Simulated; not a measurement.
A set of 12 reactions (group exchange), with CCSD(T)/CBS values in kJ/mol:

```
                                                                        reaction      ΔE
                                       `CCB(S)S` + `CCCCS` → `SB(S)S` + `CCCCCC`   -61.7
        `COB(O)Br` + `[CH3][SnH2][SiH3]` → `[CH3][SnH]([CH3])[SiH3]` + `OB(O)Br`   -82.1
                             `C[SiH2][SiH2]Br` + `BN` → `C[SiH2]BN` + `[SiH3]Br`    24.6
                                     `N=C[SiH2]CBr` + CH₄ → `C[SiH2]C=N` + `CBr`     3.7
`C[B]([GeH3])[AlH][F]` + `[SiH3][SiH3]` → `[SiH3][SiH2][GeH3]` + `C[BH][AlH][F]`   -20.3
                     `[SH][In]([Br])[Br]` + `CSS` → `S[S][In]([Br])[Br]` + CH₃SH    22.7
                   `C[SiH2][SiH2]Br` + `OC(F)Cl` → `C[SiH2]C(O)F` + `Cl[SiH2]Br`  -113.2
       `C#[C][Al]([CH3])[F]` + `F[CH2][ZnH]` → `C[CH](F)[ZnH]` + `C#[C][AlH][F]`    40.5
  `[OH][Al]([Cl])[O][SiH3]` + `SC1=CC1` → `[OH][Al]([SH])[Cl]` + `[SiH3]OC1=CC1`    85.3
          `C[CH2][In]([F])[SH]` + `C=C(O)Cl` → `[OH][In]([F])[SH]` + `C=C(Cl)CC`   -85.4
                       `[SiH3]S[SiH2]Cl` + `C=CS` → `[SiH3]/C=C\S` + `S[SiH2]Cl`    61.8
          `F[SiH](Cl)[O][GeH3]` + `C[SiH3]` → `F[SiH](Cl)C[SiH3]` + `[OH][GeH3]`   125.2
```

Calculated with an electronic-structure code (gas phase, PBE0-D4/def2-TZVP geometries, no zero-point term in ΔE). CCSD(T)/CBS is the MP2 limit (def2-TZVPP, def2-QZVPP) plus CCSD(T) − MP2 in def2-TZVPP, frozen cores. This one scheme is used for every species. Functionals use def2-TZVPP. B3LYP here is the variant with VWN-RPA as its local correlation; programs differ in this. Elements past krypton have def2 core potentials. For Br, Ge, In, Sn outer-core shells are correlated without core-valence functions, which leaves a few kJ/mol of doubt a bond. Scalar relativity is left out up to krypton. One conformer a species, not always the lowest.

Problem. Give the mean, mean absolute and largest difference (level minus CCSD(T)/CBS, kJ/mol) for: PBE-D4, PBE0-D4, B3LYP-D4, ωB97M-V, PBE, PBE0, HF/def2-TZVPP, SCS-MP2/def2-TZVPP, CCSD/def2-TZVPP, CCSD(T)/def2-TZVPP, HF/def2-QZVPP, MP2/def2-QZVPP, SCS-MP2/def2-QZVPP, HF/CBS(def2). (Best estimate.)

Solution. Computed: 
```tsv
level	mean	mean absolute	largest
PBE-D4	1.1	7.9	22.8
PBE0-D4	1.4	6.3	17.0
B3LYP-D4	1.9	3.9	12.2
ωB97M-V	0.6	3.2	9.4
PBE	1.1	8.5	22.0
PBE0	1.3	6.9	18.1
HF/def2-TZVPP	2.5	7.4	20.8
SCS-MP2/def2-TZVPP	0.1	2.2	5.3
CCSD/def2-TZVPP	0.6	2.2	5.7
CCSD(T)/def2-TZVPP	0.4	2.2	4.7
HF/def2-QZVPP	2.6	8.0	22.6
MP2/def2-QZVPP	-0.5	2.8	-6.7
SCS-MP2/def2-QZVPP	-0.1	2.4	-7.1
HF/CBS(def2)	2.7	8.1	22.8
```

The largest T1 diagnostic in the set is 0.016, for `[OH][In]([F])[SH]` (customary mark 0.02).

CCSD(T)/CBS is a level of theory with its own doubt, and the functionals carry their triple-zeta basis error, so these figures describe this set and don't rank the functionals.

Wall times of runs on species here (5 to 20 atoms): PBE-D4/def2-TZVPP single point (47 runs), 0.3 to 6 s each on 2 to 4 threads, plus one NVIDIA H100 GPU for 2 of the runs; B97M-V/def2-TZVPP single point (37 runs), 0.9 to 19 s each on 2 to 4 threads; MP2/def2-QZVPP single point (37 runs), 3.5 to 63 s each on 2 to 4 threads, plus one NVIDIA H100 GPU for 3 of the runs; PBE0-D4/def2-TZVP vibrational analysis (37 runs), 1.7 s to 6.2 min each on 2 to 4 threads, plus one NVIDIA H100 GPU for one of the runs. They ran on various AMD EPYC, Arm Neoverse and Intel Xeon processors (where recorded). Some hosts and some GPUs were shared, and the program was a development build.
